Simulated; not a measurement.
One group Y is varied and pulled off as a radical: drum (HSn)5(YSn)O6(HCO2)6. Gas-phase values, no solvent. Each species was relaxed from one start; no search for lower structures was made at this level. In the def2 sets, heavy atoms carry core potentials. Strings in code marks are SMILES.

Computed with PBE-D3(BJ)/def2-SVP. All candidates: neutral, multiplicity 1.

```yaml
HOMO: -6.50 eV
LUMO: -2.50 eV
HOMO–LUMO gap: 4.00 eV
```

**Question.** Name which member has these values.
A. drum (HSn)5(benzylSn)O6(HCO2)6
B. drum (HSn)5(n-butylSn)O6(HCO2)6
C. drum (HSn)5(allylSn)O6(HCO2)6
D. drum (HSn)5(isopropylSn)O6(HCO2)6

**Answer.** B, drum (HSn)5(n-butylSn)O6(HCO2)6. The others give drum (HSn)5(isopropylSn)O6(HCO2)6: -6.34 eV, -2.51 eV, 3.83 eV; drum (HSn)5(benzylSn)O6(HCO2)6: -5.68 eV, -2.57 eV, 3.11 eV; drum (HSn)5(allylSn)O6(HCO2)6: -6.01 eV, -2.54 eV, 3.46 eV
